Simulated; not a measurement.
Mt4+, 105 electrons, occupied as [Rn] 5f14 6d5 (the NIST ground configuration). Method: non-relativistic Kohn-Sham, exchange-only B88, spin-polarised, spherical densities, point nucleus; open shells are filled with parallel spins first (spin-orbit coupling, left out, can overturn this in heavy ions); relativity is left out, which matters for an element this heavy; computed with a radial shooting solver on a logarithmic mesh with Libxc functionals.

Normalised radial functions P(r) = r R(r), r in bohr:

```
   r/bohr * 5f up, o 6s up, + 6p down (the largest magnitude, 1.28, reaches the edge; | marks zero, & curves that meet)
 0.002036                             & o
 0.002738                             & o
 0.003681                             & o
 0.004988                             *+ o
 0.006707                             *+ o
 0.009017                             * +o
  0.01212                             * &
   0.0163                             &  +
  0.02209                           o *   +
   0.0297                         o   *   +
  0.03993                        o    |* +
  0.05368                          o  + *
  0.07276                         +   | o  *
  0.09782                       +     |     o  *
   0.1315                          +  |   o        *
   0.1768                         o   |    +          *
   0.2377                    o        |       +  *
   0.3222                           *o+
   0.4332           *      +          |           o
   0.5824  *                 +        |       o
    0.783    *              o         |      +
    1.053      o      *               |                    +
    1.427         o            *      |                   +
    1.918                    o      * |          +
    2.579                           o *   +
    3.467                             &+
    4.662                             &
```

5f up: eigenvalue -109.62 eV, 1 radial node at r = 0.311 bohr, <r> = 0.740 bohr, 90 % of the charge inside 1.12 bohr. 6s up: eigenvalue -108.69 eV, 5 radial nodes at r = 0.0175, 0.0642, 0.155, 0.326, 0.675 bohr, <r> = 1.23 bohr, 90 % of the charge inside 1.74 bohr. 6p down: eigenvalue -81.608 eV, 4 radial nodes at r = 0.0545, 0.148, 0.325, 0.696 bohr, <r> = 1.33 bohr, 90 % of the charge inside 1.89 bohr.

Run time: the calculation behind this took 0.5 s (wall time) on one thread (processor not recorded).
